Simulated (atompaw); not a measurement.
## chlorine (Cl) PAW (atompaw): all-electron and pseudo phase curves

```
Element                 : chlorine (Cl)
Generator               : atompaw 4.2.0.5
Type                    : PAW
Functional              : PBE
Relativity              : scalar-relativistic
Frozen core             : [Ne]
Valence charge          : 7
Reference configuration : 3s2 3p4.5 (charge +0.5)
Partial waves           : 3s (bound): rc 1.35 bohr; 3s channel at -0.99 Ry: rc 1.45 bohr; 3p (bound): rc 1.45 bohr; 3p channel at -0.4 Ry: rc 1.45 bohr
Local potential         : bessel scheme, radius 0.95 bohr
Core correction         : smooth core density matched at 1.25 bohr
Augmentation charge     : sinc compensation charge, radius 1.25 bohr; PAW radius 1.45 bohr; waves and projectors: custom rrkj gramschmidtortho
```

The phase is arctan(r·u′/u) with u = r·R(r), unwrapped; energies in Ry, scanned from -4 to 5 Ry. A pole is an energy at which the radial function vanishes at the test radius. The pseudo phase is shifted by a multiple of π to meet the all-electron one at the reference energy, and phase errors are pseudo minus all-electron; the curves can meet again beyond the range given. Levels narrower than the energy grid can be missing from the lists of poles.

Question: For each channel, where are the poles, and over which energies does the pseudopotential scatter like the atom?

Answer:

```csv
channel,radius (bohr),reference energy (Ry),"poles, all-electron","poles, pseudo",unbroken range about the reference energy with phases within 0.05 rad,phase error 1 Ry above the reference energy (rad)
s,1.45,-1.92,3.48,3.30,the whole range,+0.000
p,1.45,-1.01,4.68,4.65,the whole range,-0.000
```

Phases in the s channel:

```json
{"E (Ry)": "-4.00", "all-electron": "0.825", "pseudo": "0.825"}
{"E (Ry)": "-3.76", "all-electron": "0.751", "pseudo": "0.751"}
{"E (Ry)": "-3.52", "all-electron": "0.661", "pseudo": "0.661"}
{"E (Ry)": "-3.28", "all-electron": "0.551", "pseudo": "0.550"}
{"E (Ry)": "-3.04", "all-electron": "0.416", "pseudo": "0.415"}
{"E (Ry)": "-2.80", "all-electron": "0.253", "pseudo": "0.253"}
{"E (Ry)": "-2.56", "all-electron": "0.066", "pseudo": "0.065"}
{"E (Ry)": "-2.32", "all-electron": "-0.139", "pseudo": "-0.139"}
{"E (Ry)": "-2.08", "all-electron": "-0.344", "pseudo": "-0.344"}
{"E (Ry)": "-1.84", "all-electron": "-0.535", "pseudo": "-0.535"}
{"E (Ry)": "-1.60", "all-electron": "-0.701", "pseudo": "-0.701"}
{"E (Ry)": "-1.36", "all-electron": "-0.841", "pseudo": "-0.840"}
{"E (Ry)": "-1.12", "all-electron": "-0.955", "pseudo": "-0.955"}
{"E (Ry)": "-0.88", "all-electron": "-1.048", "pseudo": "-1.048"}
{"E (Ry)": "-0.64", "all-electron": "-1.124", "pseudo": "-1.124"}
{"E (Ry)": "-0.40", "all-electron": "-1.187", "pseudo": "-1.187"}
{"E (Ry)": "-0.16", "all-electron": "-1.240", "pseudo": "-1.240"}
{"E (Ry)": "0.08", "all-electron": "-1.285", "pseudo": "-1.285"}
{"E (Ry)": "0.32", "all-electron": "-1.323", "pseudo": "-1.324"}
{"E (Ry)": "0.56", "all-electron": "-1.357", "pseudo": "-1.357"}
{"E (Ry)": "0.80", "all-electron": "-1.386", "pseudo": "-1.386"}
{"E (Ry)": "1.04", "all-electron": "-1.411", "pseudo": "-1.412"}
{"E (Ry)": "1.28", "all-electron": "-1.434", "pseudo": "-1.435"}
{"E (Ry)": "1.52", "all-electron": "-1.455", "pseudo": "-1.456"}
{"E (Ry)": "1.76", "all-electron": "-1.474", "pseudo": "-1.475"}
{"E (Ry)": "2.00", "all-electron": "-1.490", "pseudo": "-1.492"}
{"E (Ry)": "2.24", "all-electron": "-1.506", "pseudo": "-1.509"}
{"E (Ry)": "2.48", "all-electron": "-1.520", "pseudo": "-1.524"}
{"E (Ry)": "2.72", "all-electron": "-1.534", "pseudo": "-1.538"}
{"E (Ry)": "2.96", "all-electron": "-1.546", "pseudo": "-1.552"}
{"E (Ry)": "3.20", "all-electron": "-1.558", "pseudo": "-1.565"}
{"E (Ry)": "3.44", "all-electron": "-1.569", "pseudo": "-1.578"}
{"E (Ry)": "3.68", "all-electron": "-1.580", "pseudo": "-1.591"}
{"E (Ry)": "3.92", "all-electron": "-1.590", "pseudo": "-1.604"}
{"E (Ry)": "4.16", "all-electron": "-1.600", "pseudo": "-1.618"}
{"E (Ry)": "4.40", "all-electron": "-1.609", "pseudo": "-1.632"}
{"E (Ry)": "4.64", "all-electron": "-1.618", "pseudo": "-1.647"}
{"E (Ry)": "4.88", "all-electron": "-1.627", "pseudo": "-1.664"}
```

The atompaw run behind this took 1.2 s on one thread (processor not recorded).
